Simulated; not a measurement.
The numbers below are computed, except where a source is named.
Polarisability of the radon ion Rn2+, [Hg] 6p4, at imaginary frequency. Code: a radial shooting solver on a logarithmic mesh with Libxc functionals. Model: scalar-relativistic Kohn-Sham, LDA (Slater exchange, VWN5 correlation), spin-polarised, spherical densities, finite nucleus; open shells are filled with parallel spins first (spin-orbit coupling, left out, can overturn this in heavy ions); Fermi nuclear charge, rms radius 5.6915 fm. Response by self-consistent Sternheimer equations with the Hartree and adiabatic LDA kernel, the relativistic mass of each level held fixed and spin-orbit coupling left out.

| w (hartree) | alpha1(iw) (bohr^3) |
|---|---|
| 0.00266 | 15.40 |
| 0.0143 | 15.40 |
| 0.0360 | 15.36 |
| 0.0697 | 15.23 |
| 0.118 | 14.91 |
| 0.186 | 14.26 |
| 0.280 | 13.06 |
| 0.413 | 11.18 |
| 0.605 | 8.742 |
| 0.892 | 6.168 |
| 1.35 | 3.949 |
| 2.12 | 2.299 |
| 3.59 | 1.156 |
| 6.94 | 0.4389 |
| 17.5 | 0.1037 |

Static values: alpha1 = 15.41 bohr^3 (2.283 angstrom^3; uncoupled 25.29). C6 = 132.3, triple-dipole C9 = 1437 atomic units. One-pole (London) frequency 4 C6 / (3 alpha1^2) = 0.743 hartree, against 0.901 for minus the highest occupied eigenvalue.

Timing: the run behind this took 5.9 s on one thread (processor not recorded).
